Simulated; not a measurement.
Values are calculated unless marked as measured or tabulated.
The technetium ion Tc+, configuration [Kr] 4d3 5s1 4f2 (not the ground configuration). Level of theory: Dirac Kohn-Sham, PBE, spin-unpolarised, spherical densities, point nucleus; open shells fill j = l - 1/2 first (a radial shooting solver on a logarithmic mesh with Libxc functionals).

Normalised radial functions P(r) = r R(r) (large component), r in bohr:

```
   r/bohr * 3d5/2, o 4p1/2, + 5p1/2 (the largest magnitude, 1.56, reaches the edge; | marks zero, & curves that meet)
 0.003453                             &
 0.004679                             &
 0.006393                             &
 0.008734                             &o
  0.01184                             &o
  0.01617                             *&
  0.02209                             *+o
  0.03018                             |& o
   0.0409                             |*+  o
  0.05588                             | +*  o
  0.07634                             | +  *o
   0.1043                             | +  o   *
   0.1413                             +o             *
   0.1931                        o  + |                     *
   0.2638                    o     +  |                          *
   0.3604                    o     +  |                          *
   0.4884                            o+                     *
   0.6673                             |   +      o *
   0.9116                             |     &           o
    1.235                             | &              o
    1.688                        +    *         o
    2.306                  +          *  o
     3.15                  +          *o
    4.269                      +      &
    5.832                          +  &
    7.968                            +&
    10.89                             &
    14.75                             &
    20.15                             &
```

3d5/2: eigenvalue -273.59 eV, 0 radial nodes, <r> = 0.400 bohr, 90 % of the charge inside 0.638 bohr. 4p1/2: eigenvalue -70.938 eV, 2 radial nodes at r = 0.152, 0.496 bohr, <r> = 1.13 bohr, 90 % of the charge inside 1.66 bohr. 5p1/2 (empty): eigenvalue -13.494 eV, 3 radial nodes at r = 0.151, 0.481, 1.36 bohr, <r> = 3.08 bohr, 90 % of the charge inside 4.49 bohr.

Run time: the calculation behind this took 0.18 s on one thread (processor not recorded).
